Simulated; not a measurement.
Reactions of Cl3H3O2Si2, SMILES `O[Si](O)(Cl)[SiH](Cl)Cl`.

Program: an electronic-structure code. Geometries: PBE0-D4/def2-TZVP. ΔE: electronic, gas phase. CCSD(T)/CBS adds triple-zeta CCSD(T) − MP2 to the extrapolated MP2 energy (def2 sets, frozen cores). This one scheme is used for every species. Each species was taken in one conformer, which may not be the lowest.

| reaction | CCSD(T)/CBS(def2) (kJ/mol) |
| --- | --- |
| `O[Si](O)(Cl)[SiH](Cl)Cl` + `C=C[SiH](O)Cl` → `O[SiH](Cl)/C=C\[Si](O)(O)Cl` + dichlorosilane | ? |
| `O[Si](O)(Cl)[SiH](Cl)Cl` + `O[SiH](F)F` → `O[Si](O)(F)Cl` + `O[SiH](F)[SiH](Cl)Cl` | 17 |
| `O[Si](O)(Cl)[SiH](Cl)Cl` + `F[SiH2]Cl` → `F[SiH2][SiH](Cl)Cl` + `O[Si](O)(Cl)Cl` | 9 |
| `O[Si](O)(Cl)[SiH](Cl)Cl` + `CS[SiH](F)Cl` → `CS[SiH](Cl)Cl` + `O[Si](O)(Cl)[SiH](F)Cl` | ? |
| `O[Si](O)(Cl)[SiH](Cl)Cl` + `[SiH3]C[SiH2]Cl` → `[SiH3]C[SiH](Cl)Cl` + `O[Si](O)(Cl)[SiH2]Cl` | -8 |
| `O[Si](O)(Cl)[SiH](Cl)Cl` + `SBCl` → `O[SiH](Cl)[SiH](Cl)Cl` + `OB(S)Cl` | -4 |

(1) Fill in the missing values. (Estimate.)

Largest T1 diagnostic: 0.013, for `SBCl`.

## Answers

(1) Computed: `O[Si](O)(Cl)[SiH](Cl)Cl` + `C=C[SiH](O)Cl` → `O[SiH](Cl)/C=C\[Si](O)(O)Cl` + dichlorosilane: -25.5 kJ/mol; `O[Si](O)(Cl)[SiH](Cl)Cl` + `CS[SiH](F)Cl` → `CS[SiH](Cl)Cl` + `O[Si](O)(Cl)[SiH](F)Cl`: +7.1 kJ/mol.

Wall-clock times of runs on species here: PBE0-D4/def2-TZVP vibrational analysis (13 runs), 21 s to 8.4 min each. They ran on 2 to 4 threads of various AMD EPYC, Arm Neoverse and Intel Xeon processors (where recorded), plus one NVIDIA H100 GPU for one of the runs. Some shared hosts and GPUs; development build.
